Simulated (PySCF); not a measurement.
Cartesian coordinates in Å; atom numbers follow the order of the lines, from 1:
```xyz
23

Al    1.7027    0.0145    1.1762
C     1.4404   -0.0051    3.1169
H     0.3776    0.0922    3.3944
H     1.9852    0.8149    3.6146
H     1.8083   -0.9456    3.5619
C     3.4723    0.0431    0.3406
H     3.4202   -0.0817   -0.7537
H     4.1238   -0.7567    0.7316
H     3.9914    0.9974    0.5353
O     0.5506    1.2559    0.3511
C    -0.4148    0.7343   -0.3109
C    -1.3574    1.5598   -0.9469
C    -2.4734    1.2274   -1.7061
C    -2.9762   -0.0245   -2.0562
C    -2.4508   -1.2682   -1.7094
C    -1.3295   -1.5813   -0.9508
C    -0.4021   -0.7403   -0.3118
O     0.5707   -1.2467    0.3502
H    -1.1532    2.6239   -0.8004
H    -3.0401    2.0842   -2.0837
H    -3.8808   -0.0320   -2.6690
H    -3.0018   -2.1341   -2.0894
H    -1.1058   -2.6417   -0.8064
```

Geometry: PBE0-D3(BJ)/def2-SVP; GIAO shifts from PySCF 2.14.0 with density-fitted response routines, gas phase, non-relativistic, averaged over equivalent atoms.

At PBE/pcSseg-1 (pcSseg-2 on Al) (285 basis functions):
```json
{"atoms": "Al1", "δ (ppm)": "186.1"}
{"atoms": "C11/C17", "δ (ppm)": "177.9"}
{"atoms": "C13/C15", "δ (ppm)": "142.0"}
{"atoms": "C14", "δ (ppm)": "130.7"}
{"atoms": "C12/C16", "δ (ppm)": "128.5"}
{"atoms": "C2/C6", "δ (ppm)": "-13.1"}
{"atoms": "H20/H22", "δ (ppm)": "7.33"}
{"atoms": "H19/H23", "δ (ppm)": "7.26"}
{"atoms": "H21", "δ (ppm)": "6.98"}
{"atoms": "H3/H4/H5/H7/H8/H9", "δ (ppm)": "-0.68"}
{"atoms": "O10/O18", "δ (ppm)": "317.1"}
```

Chemical shifts δ = σref − σ; [Al(H2O)6]3+ for 27Al (σ = 560.82 ppm); 13C (σ = 180.03 ppm), 1H (σ = 31.20 ppm) vs TMS; 17O (σ = 334.63 ppm) vs H2O, all at this level.

Problem. Estimate the result of repeating the calculation with PBE0/pcSseg-1 (pcSseg-2 on Al).

Solution. 
```
            atoms  δ at PBE0/pcSseg-1 (pcSseg-2 on Al)  change
              Al1                                184.6    -1.5
          C11/C17                                182.5    +4.6
          C13/C15                                146.7    +4.7
              C14                                132.2    +1.5
          C12/C16                                130.3    +1.8
            C2/C6                                -12.6    +0.5
          H20/H22                                 7.60   +0.27
          H19/H23                                 7.50   +0.24
              H21                                 7.15   +0.17
H3/H4/H5/H7/H8/H9                                -0.69   -0.01
          O10/O18                                295.4   -21.7
```

References, each an isolated molecule treated in the same way: 27Al (σref 576.18) vs [Al(H2O)6]3+; TMS for 13C (σref 184.41), 1H (σref 31.27); 17O (σref 334.56) against H2O.

The largest change is at O10/O18 (oxygen bonded to C, Al). Cost: 285 basis functions. The order of the carbon signals is the same at both levels.

Unscaled 17O shifts of doubly bonded oxygen tend to come out too high, by tens of ppm or more. Experimental scales use liquid or dissolved standards, which lie at an offset from isolated H2O (liquid H2O: subtract about 36 ppm).

Wall time of the runs with 23 atoms in the input: PBE0/pcSseg-1 Al:pcSseg-2 NMR shielding, 65 s; PBE/pcSseg-1 Al:pcSseg-2 NMR shielding, 67 s. They ran on 2 threads of Intel Xeon Platinum 8488C. Each time covers all that its run computed. The hosts were shared with other jobs.
